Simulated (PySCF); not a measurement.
Do core-level shifts follow atomic charges?

Species: C6H8Ge.
Numbering: `[CH:1]#[C:2][Ge@H:3]([CH3:4])[C:5]#[C:6][CH3:7]`

Binding energies: delta-SCF UKS SCAN, pcX-2 on the ionised atom, pcseg-1 elsewhere, spin-free X2C in PySCF. Charges: PBE0/pcSseg-1 ground-state density, for the ionised atom.

| atom | environment | C 1s (eV) | Mulliken (e) | IAO (e) | Hirshfeld (e) | ESP (e) |
| --- | --- | --- | --- | --- | --- | --- |
| C5 | alkyne carbon | 289.44 | -0.375 | -0.355 | -0.187 | -0.604 |
| C2 | alkyne carbon | 289.98 | -0.179 | -0.300 | -0.160 | -0.280 |
| C1 | terminal alkyne carbon | 290.09 | -0.314 | -0.199 | -0.100 | -0.302 |
| C6 | alkyne carbon | 290.11 | -0.252 | -0.002 | -0.032 | +0.288 |
| C4 | sp3 carbon bound to germanium | 290.21 | -0.553 | -0.676 | -0.196 | -0.725 |
| C7 | propargylic carbon | 291.58 | -0.185 | -0.430 | -0.092 | -0.537 |

Question: How well does each charge scheme correlate with the binding energies over these sites?

Answer: Hirshfeld: r = 0.39, slope 4.4 eV per e; Mulliken: r = 0.37, slope 1.9 eV per e; ESP: r = -0.11, slope -0.2 eV per e; IAO: r = -0.22, slope -0.7 eV per e. On 6 points no scheme stands out.

Question: The point-charge model writes a binding energy as kq + V + constant, with V the potential of the other atoms' charges at the site. What does it give with the Hirshfeld charges?

Answer: V = Σ 14.40 eV Å × q/r over all other atoms: +1.59 eV at C5, +1.08 eV at C2, +0.27 eV at C1, -1.03 eV at C6, +2.95 eV at C4, +1.61 eV at C7. Fitting binding energy − V to q gives k = 22.2 eV per e and leaves an rms residual of 0.25 eV, against 0.60 eV for the fit on q alone. The model has no term for differences in relaxation between sites.

Spin contamination (⟨S²⟩ against 0.75 for a pure doublet) is marked for C 1s of C2 (0.87) and C 1s of C6 (0.86), which makes these values less certain. Isolated species at its PBE0-D3(BJ)/def2-SVP geometry, gas phase.

Of two timed runs behind this (inputs of 15 atoms), the shorter took 42 s of wall time and the longer 1.8 min, on one thread of Arm Neoverse N1. For example: PBE0/pcSseg-1 NMR shielding, 42 s. The hosts were shared with other jobs.
